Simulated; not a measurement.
The same group exchange along the group Ti, Zr, Hf.

Isolated molecules relaxed with PBE0-D4/def2-TZVP; ΔE leaves out vibrations. CBS: MP2 limit from def2 TZ/QZ plus the TZ coupled-cluster correction, frozen cores. Functionals use def2-TZVPP. Elements past krypton have def2 core potentials. For Br, Hf, Ti, Zr outer-core shells are correlated without core-valence functions, which leaves a few kJ/mol of doubt a bond. Scalar relativity is left out up to krypton. Each species was taken in one conformer, which may not be the lowest.

| reaction | ωB97M-V (kJ/mol) | r2SCAN-D4 (kJ/mol) | CCSD/CBS(def2) (kJ/mol) | revPBE-D4 (kJ/mol) |
| --- | --- | --- | --- | --- |
| `[OH][Ti]([F])([F])[F]` + `BrC1CCCC1` → `[F][Ti]([F])([F])[Br]` + `OC1CCCC1` | 16 | 8 | 23 | 12 |
| `[OH][Zr]([F])([F])[F]` + `BrC1CCCC1` → `[F][Zr]([F])([F])[Br]` + `OC1CCCC1` | 8 | 2 | 13 | 7 |
| `[OH][Hf]([F])([F])[F]` + `BrC1CCCC1` → `[F][Hf]([F])([F])[Br]` + `OC1CCCC1` | 8 | 4 | 13 | 8 |

Problem. Give the CCSD(T)/CBS values in the same order. (Best estimate.)

Solution. The calculation gave: 19, 13, 13 kJ/mol.

Largest T1 diagnostic: 0.023, for `[OH][Ti]([F])([F])[F]`.

Wall times of runs on species here: CCSD(T)/def2-TZVPP single point (8 runs), 8.5 s to 3.6 min each. They ran on 2 to 4 threads of various AMD EPYC, Arm Neoverse and Intel Xeon processors (where recorded), plus one NVIDIA H100 GPU for 2 of the runs. Some shared hosts and GPUs; development build.
